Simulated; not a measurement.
Isolated molecules relaxed with PBE0-D4/def2-TZVP; ΔE leaves out vibrations. CCSD(T)/CBS adds triple-zeta CCSD(T) − MP2 to the extrapolated MP2 energy (def2 sets, frozen cores). DFT in def2-TZVPP. One conformer a species, not always the lowest.

Reaction (redistribution): `CNB(C)O` + `B[SiH2][SiH3]` → `CB(O)[SiH2][SiH3]` + `BNC`

```json
{"level": "PBE-D4", "ΔE (kcal/mol)": "-12.9", "difference from CCSD(T)/CBS": "-2.0"}
{"level": "r2SCAN-D4", "ΔE (kcal/mol)": "-11.2", "difference from CCSD(T)/CBS": "-0.3"}
{"level": "PBE0-D4", "ΔE (kcal/mol)": "-11.6", "difference from CCSD(T)/CBS": "-0.7"}
{"level": "ωB97M-V", "ΔE (kcal/mol)": "-11.5", "difference from CCSD(T)/CBS": "-0.6"}
{"level": "PBE", "ΔE (kcal/mol)": "-12.8", "difference from CCSD(T)/CBS": "-1.9"}
{"level": "r2SCAN", "ΔE (kcal/mol)": "-11.1", "difference from CCSD(T)/CBS": "-0.2"}
{"level": "PBE0", "ΔE (kcal/mol)": "-11.4", "difference from CCSD(T)/CBS": "-0.5"}
{"level": "SCS-MP2/def2-TZVPP", "ΔE (kcal/mol)": "-11.0", "difference from CCSD(T)/CBS": "-0.1"}
{"level": "CCSD/def2-TZVPP", "ΔE (kcal/mol)": "-10.2", "difference from CCSD(T)/CBS": "0.7"}
{"level": "HF/CBS(def2)", "ΔE (kcal/mol)": "-7.6", "difference from CCSD(T)/CBS": "3.3"}
{"level": "CCSD(T)/CBS", "ΔE (kcal/mol)": "-10.9", "difference from CCSD(T)/CBS": "0"}
```

Largest T1 diagnostic among the species: 0.014.

In def2-TZVPP, CCSD(T) changes the Hartree–Fock value by −3.4 kcal/mol (the triples alone add −0.8 kcal/mol) and MP2 changes it by −3.8 kcal/mol. From PBE to PBE0 (25 % exact exchange), in def2-TZVPP and without D4, ΔE moves by +1.4 kcal/mol.

CCSD(T)/CBS has its own doubt, a few kJ/mol and more with outer-core shells, so smaller differences from it don't rank the levels.

Wall times of runs on species here (9 to 14 atoms): PBE-D4/def2-TZVPP single point (4 runs), 0.9 to 3.2 s each; PBE0-D4/def2-TZVPP single point (4 runs), 0.85 to 3.6 s each; B97M-V/def2-TZVPP single point (2 runs), 2.5 to 13 s each; wB97M-V/def2-TZVPP single point (4 runs), 3 to 15 s each; PBE0-D4/def2-TZVP vibrational analysis (2 runs), 28 s to 2 min each; CCSD(T)/def2-TZVPP single point (4 runs), 10 s to 7.2 min each. They ran on 2 to 4 threads of various Arm Neoverse and Intel Xeon processors. The hosts were shared, and the program was a development build.
